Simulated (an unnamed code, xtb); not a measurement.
**C4H6F2OSe: which of two isomers lies lower**

We compare I, `CC(=O)C(F)(F)C[SeH]`, a singlet, with II, `FC(F)O[C@@H]1CC[Se]1`, a singlet. Both are isolated molecules in the gas phase, relaxed with PBE-D3(BJ)/def2-SVP; each stands in its lowest conformer found.

Runs give these differences E(II) − E(I): GFN2-xTB −16.6 kJ/mol; HF/STO-3G −62.8 kJ/mol (at GFN2-xTB geometries); r2SCAN-D4/def2-SVP +50.4 kJ/mol (at GFN2-xTB geometries).

**Question.** Estimate E(II) − E(I) at the level CCSD(T)/def2-SVP + ΔMP2/def2-TZVPP.

**Answer.** Calculated at CCSD(T)/def2-SVP + ΔMP2/def2-TZVPP: E(II) − E(I) = +43.3 kJ/mol, so structure I lies lower.

How the difference moves with the method:

```json
{"level": "GFN2-xTB", "geometry": "GFN2-xTB", "E(II) − E(I) (kJ/mol)": "−16.6", "departure from the last row (kJ/mol)": "−59.8", "job, with rough time for the two": "optimisation"}
{"level": "HF/STO-3G", "geometry": "GFN2-xTB", "E(II) − E(I) (kJ/mol)": "−62.8", "departure from the last row (kJ/mol)": "−106.1", "job, with rough time for the two": "single point, 0.54 s"}
{"level": "r2SCAN-D4/def2-SVP", "geometry": "GFN2-xTB", "E(II) − E(I) (kJ/mol)": "+50.4", "departure from the last row (kJ/mol)": "+7.2", "job, with rough time for the two": "single point, 4.5 s"}
{"level": "PBE-D3(BJ)/def2-SVP", "geometry": "PBE-D3(BJ)/def2-SVP", "E(II) − E(I) (kJ/mol)": "+49.1", "departure from the last row (kJ/mol)": "+5.8", "job, with rough time for the two": "optimisation, 35 s"}
{"level": "HF/def2-SVP", "geometry": "PBE-D3(BJ)/def2-SVP", "E(II) − E(I) (kJ/mol)": "+67.6", "departure from the last row (kJ/mol)": "+24.3", "job, with rough time for the two": "part of the CCSD(T) run"}
{"level": "MP2/def2-SVP", "geometry": "PBE-D3(BJ)/def2-SVP", "E(II) − E(I) (kJ/mol)": "+63.1", "departure from the last row (kJ/mol)": "+19.8", "job, with rough time for the two": "part of the CCSD(T) run"}
{"level": "CCSD(T)/def2-SVP", "geometry": "PBE-D3(BJ)/def2-SVP", "E(II) − E(I) (kJ/mol)": "+67.8", "departure from the last row (kJ/mol)": "+24.6", "job, with rough time for the two": "single point"}
{"level": "CCSD(T)/def2-SVP + ΔMP2/def2-TZVPP", "geometry": "PBE-D3(BJ)/def2-SVP", "E(II) − E(I) (kJ/mol)": "+43.3", "departure from the last row (kJ/mol)": "", "job, with rough time for the two": "single point, 3 min"}
```

As drawn, II has 2 C–O, 1 C–Se, 1 C–H in place of 1 C–C, 1 C=O, 1 Se–H. Structure I has no ring, II a 4-membered ring.

GFN2-xTB, HF/STO-3G put the two in the other order. The largest departure from CCSD(T)/def2-SVP + ΔMP2/def2-TZVPP is that of HF/STO-3G, 106.1 kJ/mol. The last row adds to CCSD(T) the change of the MP2 difference between the two basis sets, here −24.6 kJ/mol, a large step that makes the value less sure.

With thermal terms from frequencies at re-optimised GFN2-xTB minima (ideal gas, soft modes damped towards free rotors, one conformer each, 298.15 K, 1 atm): on the last row, ΔE + ΔZPE = +59.3, ΔH = +55.7, ΔG = +62.2 kJ/mol.

The correlated steps freeze 16 core orbitals; the filled d shell of Se is correlated, in a basis made for valence electrons. Mirror images aren't counted in ΔG. Programs: unnamed code, xtb 6.7.1; the last row on 4 threads of Arm Neoverse V2 on a shared host.
